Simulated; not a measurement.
A nudged elastic band was laid between two geometries of ClH + FGa (4 atoms, charge 0, multiplicity 1).

All numbers below come from an electronic-structure code, UKS B3LYP-D4/def2-SVP.

* movable images: 7
* climbing image: yes
* spring: 5.0 eV/Å²
* optimiser: quadratic models (default)
* start path: through a guess of the saddle point
* force threshold: 0.03 eV/Å
* iteration limit: 60
* end points: relaxed

Image 0:

```xyz
4
Properties=species:S:1:pos:R:3
Ga -1.037 -1.285 -0.664
F -0.046 0.150 -1.247
H 0.519 0.649 0.302
Cl 0.564 0.486 1.608
```

Image 8:

```xyz
4
Properties=species:S:1:pos:R:3
Ga -0.949 -1.275 -0.020
F 0.244 0.537 -1.225
H 0.510 0.745 -0.333
Cl 0.195 -0.006 1.578
```

(1) Which bonds break or form, and what moves?

(2) What energy profile does the band end with?

(3) What is the geometry of the highest image?

(4) What are the harmonic wavenumbers there?

The band took 7 iterations and about 3 core-minutes.

Results:

(1) Bonds broken: Ga1–F2, H3–Cl4. Bonds formed: Ga1–Cl4, F2–H3. ClH + FGa becomes ClGa + FH.

(2) The forces met the threshold. The highest image is number 3 of 0 to 8, 0.103 eV above the first end and 0.313 eV above the last; the last end lies 0.210 eV below the first. A vibrational analysis at the climbing image gives one clearly imaginary mode, 371i cm⁻¹: a first-order saddle point. The orbitals were unrestricted but ended closed-shell.

```csv
image,path coordinate (Å),energy (eV),Ga1–F2 (Å),H3–Cl4 (Å),Ga1–Cl4 (Å)
0,0.00,0.000,1.84,1.32,3.30
1,0.19,0.012,1.86,1.33,3.06
2,0.39,0.058,1.90,1.37,2.86
3,0.58,0.103,1.98,1.47,2.73
4,0.73,0.058,2.06,1.59,2.65
5,0.88,-0.043,2.14,1.71,2.55
6,1.03,-0.138,2.24,1.82,2.46
7,1.19,-0.195,2.35,1.95,2.38
8,1.34,-0.210,2.48,2.08,2.34
```

(3) 
```xyz
4
Properties=species:S:1:pos:R:3
Ga -0.932 -1.195 -0.364
F 0.087 0.313 -1.149
H 0.433 0.578 0.033
Cl 0.412 0.304 1.480
```

(4) 371i, 228, 479, 853, 880, 1357 cm⁻¹.

Time of the run: 100 s on 2 threads of Intel(R) Xeon(R) Platinum 8259CL CPU @ 2.50GHz (Skylake/Cascade Lake) (shared host), peak memory 0.21 GiB.
